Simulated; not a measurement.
Species: Pa75+. Configuration: [Ne] 3s2 3p4. Calculated with a radial shooting solver on a logarithmic mesh with Libxc functionals: Dirac Kohn-Sham, relativistic LDA (MacDonald-Vosko exchange, VWN5 correlation), spin-unpolarised, spherical densities, finite nucleus; open shells fill j = l - 1/2 first; Fermi nuclear charge, rms radius 5.6995 fm.

Spin-orbit splittings of the eigenvalues, e(l+1/2) - e(l-1/2), with zeta = 2 splitting/(2l+1) and mean radii in bohr:

shell  occ.  splitting (eV)  zeta (eV)  <r> j=l-1/2  <r> j=l+1/2
2p        6            3638       2425      0.04638      0.05612
3p        4               ?          ?       0.1311       0.1458

Estimate the 3p splitting.

Answer. 981.9 eV (zeta = 654.6 eV).

Time and hardware: the calculation behind this took 0.05 s on one thread (processor not recorded).
